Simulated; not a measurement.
B3LYP has the VWN-RPA correlation part, as in Gaussian. 

Cartesian coordinates (Å):
```xyz
27

Ge    -0.7067    -0.1450    -0.1854
Ge    -0.5793    -2.3094    -2.3203
Ge    -2.7660    -0.2200    -2.4203
Ge    -2.8026    -2.3457    -0.2678
O      0.2854    -1.2145    -1.2240
O     -1.7650     0.7460    -1.3165
O     -1.7999    -1.2464     0.7012
O     -3.7217    -1.3078    -1.3846
O     -1.6714    -3.2656    -1.2893
O     -1.6370    -1.2720    -3.3079
H      0.3443    -3.1743    -3.1591
H     -3.6290     0.6250    -3.3398
H     -3.6950    -3.2401     0.5737
C      0.4044     0.9523     0.9265
C      1.4126     1.7874     0.1292
C      2.4580     2.2013     1.1787
C      2.3722     1.1465     2.3069
C      1.3038     0.1362     1.8612
H     -0.2578     1.6111     1.5143
H      1.8785     1.1536    -0.6436
H      0.9509     2.6412    -0.3876
H      2.2256     3.2027     1.5720
H      3.4642     2.2649     0.7389
H      2.0684     1.6221     3.2521
H      3.3373     0.6556     2.5003
H      0.7553    -0.3192     2.6985
H      1.7701    -0.6858     1.2928
```
Charge 0, spin multiplicity 1.

Question: Estimate the HOMO, dipole moment, HOMO–LUMO gap, LUMO and total energy that B3LYP-D3(BJ)/def2-SVP // PBE0-D3(BJ)/def2-SVP returns for this input.

Answer: 
| Quantity | Result |
|---|---|
| HOMO | -8.26 eV |
| dipole moment | 1.75 D |
| HOMO–LUMO gap | 8.02 eV |
| LUMO | -0.24 eV |
| total energy | -243708.67 eV |
